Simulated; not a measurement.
Values are calculated unless marked as measured or tabulated.
Q: Lr12+, 91 electrons, occupied as [Rn] 5f2 6d1 7s2 (not the ground configuration). Level of theory: scalar-relativistic Kohn-Sham, LDA (Slater exchange, Perdew-Wang correlation), spin-polarised, spherical densities, finite nucleus; open shells are filled with parallel spins first (spin-orbit coupling, left out, can overturn this in heavy ions); Fermi nuclear charge, rms radius 5.95 fm (estimated from 0.836 A^(1/3) + 0.57 fm) (a radial shooting solver on a logarithmic mesh with Libxc functionals). Some entries of the table are withheld. Estimate them.

orbital,occ.,eigenvalue (eV),r(max) (bohr),<r> (bohr)
1s up,1,-153918.1,0.006499,0.01143
1s down,1,-153918.1,0.006499,0.01143
2s up,1,-30349.52,0.04018,0.04794
2s down,1,-30349.40,0.04018,0.04794
2p up,3,-24111.36,0.03567,0.04635
2p down,3,-24111.25,0.03567,0.04635
3s up,1,-8146.395,0.1148,0.1242
3s down,1,-8145.840,0.1148,0.1242
3p up,3,-6457.452,0.1206,0.1312
3p down,3,-6456.865,0.1206,0.1312
3d up,5,-5240.470,0.09923,0.1202
3d down,5,-5239.959,0.09922,0.1202
4s up,1,-2413.459,0.2543,0.2657
4s down,1,-2413.019,0.2543,0.2657
4p up,3,-1863.456,0.2776,0.2915
4p down,3,-1863.036,0.2776,0.2915
4d up,5,-1399.701,0.2799,0.3007
4d down,5,-1399.230,0.2799,0.3007
4f up,7,-941.1054,0.2376,0.2885
4f down,7,-940.4924,0.2376,0.2884
5s up,1,-775.4893,0.5116,0.5289
5s down,1,-773.8018,0.5114,0.5286
5p up,3,-592.1726,0.5732,0.5962
5p down,3,-590.2203,0.5728,0.5959
5d up,5,-424.0192,0.6291,0.6662
5d down,5,-421.9411,0.6287,0.6659
6s up,1,-296.5395,0.9863,1.014
6s down,1,-294.6691,0.9865,1.015
5f up,2,(1),0.6989,0.7735
5f down,0,(2),0.6985,0.7737
6p up,3,-235.6795,1.130,1.164
6p down,3,-233.9835,1.130,1.166
6d up,1,-177.1827,1.315,1.363
6d down,0,-175.7362,1.317,1.368
7s up,1,-148.9460,1.799,1.794
7s down,1,-148.0574,1.805,1.802

A: 
(1) 5f up eigenvalue (eV): -262.2445
(2) 5f down eigenvalue (eV): -260.1349

Timing: the calculation behind this took 0.32 s of wall time on one thread (processor not recorded).
